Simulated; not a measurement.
Te2+, 50 electrons, occupied as [Kr] 4d10 5s2 5p2. Method: Dirac Kohn-Sham, PBE, spin-unpolarised, spherical densities, finite nucleus; open shells fill j = l - 1/2 first; Fermi nuclear charge, rms radius 4.7423 fm; computed with a radial shooting solver on a logarithmic mesh with Libxc functionals.

Radial electron density D(r) = 4 pi r^2 rho(r):

r (bohr)  D(r) (e/bohr)
0.002058          6.235
0.002789          10.14
0.00378           16.06
0.005164          24.77
0.006998          35.94
0.009485          48.81
0.01285           60.75
0.01742           67.74
0.02361           66.87
0.032             61.00
0.04337           60.31
0.05877           72.36
0.07965           85.93
0.108             79.94
0.1475            62.67
0.1999            66.03
0.2709            70.99
0.3671            44.93
0.4975            23.42
0.6743            26.27
0.9139            21.78
1.239             10.10
1.679             4.448
2.275             2.285
3.108            0.7268
4.212            0.1069
5.708          0.005466

D(r) has 4 maxima, at r = 0.0196, 0.0863, 0.250, 0.725 bohr, and minima at 0.0385, 0.164, 0.530 bohr, inside which lie 2.04, 11.19, 29.01 electrons.

Run time: the run behind this needed 0.19 s (wall time) on one thread (processor not recorded).
